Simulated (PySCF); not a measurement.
Al2(mu-F)2(Br)4 (Al2Br4F2), SMILES [Br][Al]([F])[Br].[Br][Al]([F])[Br] (of the two monomers; the molecule is their bridged dimer), neutral, multiplicity 1.

Geometry optimised at B3LYP-D3(BJ)/def2-SVP. The isomer is the one that the SMILES or the coordinates give; other isomers of the formula were not compared.

Method: CAM-B3LYP/def2-SVP (PySCF).

Gas-phase values at a fixed geometry.

| Quantity | Result |
|---|---|
| total energy | -10980.57318 hartree |
| point group | D2h |
| highest occupied level | -10.01 eV |
| lowest empty level | -0.05 eV |
| orbital gap | 9.96 eV |
| dipole moment | 0.00 D |
| quadrupole, principal values (traceless, Buckingham form, about the centre of nuclear charge) | -3.62, -2.40, 6.02 D·Å |
| mean static polarisability | 93.4 bohr³ (13.84 Å³) |
| polarisability, principal values | 65.3, 94.2, 120.6 bohr³ |
